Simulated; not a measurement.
Two isomers of C2H6AlN: A = `C[N]1[CH2][AlH]1`, B = `[NH2][Al]1[CH2][CH2]1`.

Program: an electronic-structure code. Geometries: PBE0-D4/def2-TZVP. ΔE: electronic, gas phase. CCSD(T)/CBS adds triple-zeta CCSD(T) − MP2 to the extrapolated MP2 energy (def2 sets, frozen cores). Functionals use def2-TZVPP. B3LYP here is the variant with VWN-RPA as its local correlation; programs differ in this. One conformer a species, not always the lowest.

Which is lower in electronic energy at CCSD(T)/CBS, and by how much? (Best estimate.)

Computed: B, by 96.1 kJ/mol.

Give E(B) − E(A) in kJ/mol with PBE-D4, HF/def2-TZVPP, B3LYP, ωB97M-V, CCSD/def2-TZVPP, B2PLYP, LDA (SPW92). (An estimate is asked.)

The program gave: PBE-D4 -84.5, HF/def2-TZVPP -92.5, B3LYP -89.5, ωB97M-V -96.0, CCSD/def2-TZVPP -94.9, B2PLYP -91.6, LDA (SPW92) -82.3. None reverses the order clearly.

Does the order hold for the free energy at 298.15 K (harmonic terms from PBE0-D4)? (Estimate.)

The calculation gave: Yes: G(B) − G(A) = -93.1 kJ/mol, for one conformer each.

Largest T1 diagnostic: 0.015.

Leaving LDA and LC-ωPBE aside and taking each functional with its dispersion term where it has one, the values, not all of them listed here, spread over 18.5 kJ/mol, from r2SCAN0-D4 to revPBE-D4. LDA lies +4.0 kJ/mol from PBE without D4. From BLYP to BHLYP (50 % exact exchange), in def2-TZVPP and without D4, E(B) − E(A) moves by −8.8 kJ/mol.

Wall times of runs on species here (10 atoms): revPBE-D4/def2-TZVPP single point (2 runs), 1.6 to 2.5 s each; PBE0-D4/def2-TZVPP single point (2 runs), 2.3 to 2.9 s each; wB97M-V/def2-TZVPP single point (2 runs), 8 to 13 s each; PBE0-D4/def2-TZVP vibrational analysis (2 runs), 1.8 to 2.3 min each. They ran on 2 threads of Arm Neoverse V2 or Intel Xeon Platinum 8488C. The hosts were shared, so the times are rough. The program was a development build.
